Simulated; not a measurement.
CH₈Al₂SSi (`C[SiH2][AlH][S][AlH2]`), relaxed with RKS PBE-D4/def2-SVP from a rough embedded geometry. The force threshold is 0.03 eV/Å; the program also tests the step.

Charge 0, multiplicity 1.

Start:

```xyz
13

C     0.676    1.316   -1.500
Si   -0.954    1.099   -0.757
Al   -0.704    0.341    1.446
S    -1.560   -1.787    2.023
Al    0.404   -2.697    1.282
H     1.320    2.057   -0.894
H     1.264    0.331   -1.473
H     0.633    1.635   -2.534
H    -1.704    0.106   -1.495
H    -1.681    2.385   -0.744
H     0.075    1.206    2.551
H     0.547   -3.132   -0.209
H     1.685   -2.860    2.304
```

```json
{"step": "1", "energy (eV)": "-33046.4935", "largest force (eV/Å)": "2.612", "largest move (Å)": "0.000"}
{"step": "2", "energy (eV)": "-33046.9161", "largest force (eV/Å)": "1.018", "largest move (Å)": "0.196"}
{"step": "3", "energy (eV)": "-33046.9845", "largest force (eV/Å)": "0.249", "largest move (Å)": "0.108"}
{"step": "4", "energy (eV)": "-33047.0049", "largest force (eV/Å)": "0.105", "largest move (Å)": "0.096"}
{"step": "5", "energy (eV)": "-33047.0271", "largest force (eV/Å)": "0.149", "largest move (Å)": "0.197"}
{"step": "6", "energy (eV)": "-33047.0560", "largest force (eV/Å)": "0.186", "largest move (Å)": "0.193"}
{"step": "7", "energy (eV)": "-33047.0941", "largest force (eV/Å)": "0.384", "largest move (Å)": "0.194"}
{"step": "8", "energy (eV)": "-33047.1384", "largest force (eV/Å)": "0.368", "largest move (Å)": "0.195"}
{"step": "9", "energy (eV)": "-33047.2119", "largest force (eV/Å)": "0.256", "largest move (Å)": "0.200"}
{"step": "10", "energy (eV)": "-33047.2760", "largest force (eV/Å)": "0.182", "largest move (Å)": "0.200"}
{"step": "11", "energy (eV)": "-33047.3279", "largest force (eV/Å)": "0.278", "largest move (Å)": "0.196"}
{"step": "12", "energy (eV)": "-33047.3607", "largest force (eV/Å)": "0.377", "largest move (Å)": "0.197"}
{"step": "13", "energy (eV)": "-33047.3892", "largest force (eV/Å)": "0.169", "largest move (Å)": "0.200"}
{"step": "14", "energy (eV)": "-33047.3974", "largest force (eV/Å)": "0.251", "largest move (Å)": "0.192"}
{"step": "15", "energy (eV)": "-33047.4036", "largest force (eV/Å)": "0.189", "largest move (Å)": "0.090"}
{"step": "16", "energy (eV)": "-33047.4097", "largest force (eV/Å)": "0.075", "largest move (Å)": "0.042"}
{"step": "17", "energy (eV)": "-33047.4106", "largest force (eV/Å)": "0.061", "largest move (Å)": "0.026"}
{"step": "18", "energy (eV)": "-33047.4116", "largest force (eV/Å)": "0.006", "largest move (Å)": "0.011"}
```

End:

```xyz
13

C     0.827    1.095   -1.496
Si   -0.886    0.915   -0.684
Al   -0.835    0.589    1.762
S    -0.094   -1.247    2.770
Al    0.554   -2.504    1.086
H     1.392    1.938   -1.049
H     1.421    0.168   -1.373
H     0.714    1.295   -2.580
H    -1.654   -0.206   -1.343
H    -1.677    2.179   -0.942
H    -1.350    1.682    2.813
H     0.496   -1.942   -0.408
H     1.089   -3.962    1.444
```

Run time 35 s (4 threads of an Arm Neoverse V1 on a shared host); peak host memory 0.18 GiB.
